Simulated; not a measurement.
The numbers below are computed, except where a source is named.
Q: The actinium ion Ac+ is in [Rn] 7s2. Code: a radial shooting solver on a logarithmic mesh with Libxc functionals. Model: scalar-relativistic Kohn-Sham, LDA (Slater exchange, Perdew-Wang correlation), spin-polarised, spherical densities, finite nucleus; Fermi nuclear charge, rms radius of each element as measured or else 0.836 A^(1/3) + 0.57 fm. Open shells are filled with parallel spins first. One electron is removed from 6s, 7s, 5d, 6p in turn, with full relaxation. Which removal costs least, and what does each cost?

A: 7s 12.011 eV; 6p 31.956 eV; 6s 53.411 eV; 5d 95.529 eV. The 7s electron leaves first.

Run times: 5 timed runs behind this took 0.38 to 0.4 s of wall time each (median 0.38 s), on one thread (processor not recorded).
